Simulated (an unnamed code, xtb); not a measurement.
# CH6FInSn: which of two structures lies lower

Structure I is `[CH3][SnH2][InH][F]`, a singlet and structure II is a singlet given by its coordinates. Both are isolated molecules in the gas phase, relaxed with B3LYP-D3(BJ)/def2-SVP; the shapes shown needn't be the lowest conformers.

I (Å):

```xyz
10

C    -0.3872   -0.1317   -1.4085
F    -2.4316   -1.1591    3.9388
In   -2.5080   -1.2757    1.9581
Sn   -0.1947   -0.2567    0.7560
H     0.5463    0.2637   -1.8341
H    -0.5808   -1.1296   -1.8265
H    -1.2171    0.5384   -1.6737
H     1.1391   -1.2798    1.1430
H     0.1383    1.3123    1.3876
H    -4.0238   -1.9969    1.4925
```

II (Å):

```xyz
10

C     1.6003   -1.1923    0.5767
F    -1.1416    0.8244    0.7802
In    0.9347    0.8068    0.1091
Sn   -2.0276    0.4841   -1.1676
H     2.1663   -1.6035   -0.2714
H     2.2321   -1.2003    1.4759
H     0.7017   -1.8025    0.7427
H     1.4050    2.4576    0.2139
H    -0.1044    0.7135   -1.5901
H    -1.6911   -1.2742   -1.0066
```

Close contacts (Å): C1–In3 2.16, F2–In3 2.18, F2–Sn4 2.17, In3–Sn4 3.24, C1–H5 1.10, C1–H6 1.10, C1–H7 1.10, In3–H8 1.72, In3–H9 1.99, Sn4–H9 1.98, Sn4–H10 1.80.

Estimate E(II) − E(I) at the level CCSD(T)/def2-SVP + ΔMP2/def2-TZVPP.

Calculated at CCSD(T)/def2-SVP + ΔMP2/def2-TZVPP: E(II) − E(I) = −0.137 eV, so structure II lies lower.

Level by level:

```csv
level,geometry,E(II) − E(I) (eV),departure from the last row (eV),"job, with rough time for the two"
B3LYP-D3(BJ)/def2-SVP,B3LYP-D3(BJ)/def2-SVP,−0.341,−0.204,"optimisation, 2.3 min"
HF/def2-SVP,B3LYP-D3(BJ)/def2-SVP,−0.078,+0.059,part of the CCSD(T) run
MP2/def2-SVP,B3LYP-D3(BJ)/def2-SVP,−0.099,+0.037,part of the CCSD(T) run
CCSD(T)/def2-SVP,B3LYP-D3(BJ)/def2-SVP,−0.180,−0.043,single point
CCSD(T)/def2-SVP + ΔMP2/def2-TZVPP,B3LYP-D3(BJ)/def2-SVP,−0.137,,"single point, 46 s"
```

The levels shown agree on the order. The largest departure from CCSD(T)/def2-SVP + ΔMP2/def2-TZVPP is that of B3LYP-D3(BJ)/def2-SVP, 0.204 eV. Levels run at GFN2-xTB geometries aren't shown. The last row adds to CCSD(T) the change of the MP2 difference between the two basis sets, here +0.043 eV.

With harmonic frequencies from B3LYP-D3(BJ)/def2-SVP (ideal gas, rigid rotor, one conformer each, 298.15 K, 1 atm): on the last row, ΔE + ΔZPE = −0.151 eV. A mode under 50 cm⁻¹ makes harmonic enthalpies and free energies unreliable, so none is given.

The correlated steps freeze 10 core orbitals; the filled d shell of In and Sn is correlated, in a basis made for valence electrons. Atoms past krypton carry core potentials in the def2 sets and no spin–orbit term is included. Run with the unnamed code; the last row on 2 threads of Intel(R) Xeon(R) 6975P-C (Granite Rapids) on a shared host.
